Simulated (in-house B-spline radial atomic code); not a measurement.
# Ionising Fr VIII (Fr7+) with different functionals

Computed with an all-electron radial atomic-structure program (B-spline basis): four-component Dirac-Coulomb Hamiltonian, Fermi nucleus of rms radius 5.6951 fm, spin-restricted, spherical fractional occupations for the functionals, and exact exchange of hybrids averaged over the configuration. The ionisation energy is the difference of two self-consistent energies, [Xe] 4f14 5d10 6s2 → [Xe] 4f14 5d10 6s1, without Breit or QED terms; ε is the level of the shell that loses the electron (mean over j).

```csv
method,rung,ΔSCF (eV),-ε(6s) (eV)
BHandHLYP,global hybrid,?,?
HSE06,range-separated hybrid,108.74,103.23
LC-wPBE,range-separated hybrid,?,?
wB97X,range-separated hybrid,108.49,106.15
```

(1) What does BHandHLYP give?

(2) What does LC-wPBE give?

(3) Among the functionals, which spreads more, the ΔSCF values or the orbital energies?

(4) How do they compare with the NIST value?

## Answers

(1) ΔSCF 108.28 eV, and -ε(6s) = 104.94 eV.

(2) ΔSCF 108.87 eV, and -ε(6s) = 106.74 eV.

(3) The orbital energies: ΔSCF values span about 0.60 eV and the orbital energies 3.51 eV; here energy differences depend much less on the functional than eigenvalues do.

(4) NIST lists 106 eV ± 2.1 (tabulated theory, ground level to ground level). Errors run from +2.28 to +2.87 eV; all lie within about twice that uncertainty, so the table can't rank the methods.

Timing: 4 timed runs behind this took 1.9 to 5.5 s of wall time each, on one thread (processor not recorded).
